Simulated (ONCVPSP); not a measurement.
## PBEsol ONCV dataset for cerium, scalar-relativistic all-electron reference.

cerium, optimised norm-conserving Vanderbilt (ONCV), made with ONCVPSP 4.0.1 (PBEsol, scalar-relativistic). Core [Kr] 4d10 5s2, reference 4f1 5p6 5d1 6s1 6p1. Waves: 6s: rc 3.00 bohr, ncon 3, nbas 7, qcut 2.8 1/bohr, 1 projector; 5p+6p: rc 2.85 bohr, ncon 4, nbas 8, qcut 3.7 1/bohr, 2 projectors; 5d: rc 3.80 bohr, ncon 3, nbas 7, qcut 3.4 1/bohr, 3 projectors, debl 0.6 Ha; 4f: rc 1.70 bohr, ncon 4, nbas 8, qcut 11.2 1/bohr, 2 projectors, debl 3.1 Ha. Local part: polynomial inside 1.65 bohr (lpopt 5, dvloc0 -1 Ha). Core correction: Teter function, fcfact 3, rcfact 1.45.

All-electron outer shells of the reference configuration (PBEsol, scalar-relativistic, ld1.x):

```
shell  level (eV)  outermost node (bohr)  outermost maximum (bohr)
   4d     -111.54                   0.31                      0.66
   5s      -41.76                   0.75                      1.37
   5p      -24.35                   0.81                      1.55
   4f       -6.56                      –                      0.71
   6s       -4.39                   1.81                      3.68
   5d       -3.97                   0.92                      2.15
   6p       -1.87                   2.14                      4.84
```

Does the generator finish with these settings?

Yes, a potential is produced and its reference levels are reproduced.

Estimate the cutoffs (Ha) at which the residual kinetic energy of the hardest occupied pseudo-wave falls to 1 and 0.1 mHa per electron.

48 Ha and 53 Ha.

Does the potential have ghost states?

Ghosts flagged at negative energy: s at -141.5 eV; no localised positive-energy state flagged. A true bound ghost makes a file unfit for plane-wave use.

Which valence shell sets the plane-wave cutoff?

4f: 48 Ha for 1 mHa per electron, against 5 Ha for 5p.

4 of 4 tests not solved or not reliable.

Timing: the ONCVPSP run behind this needed 4.4 s (wall time) on one thread (processor not recorded).
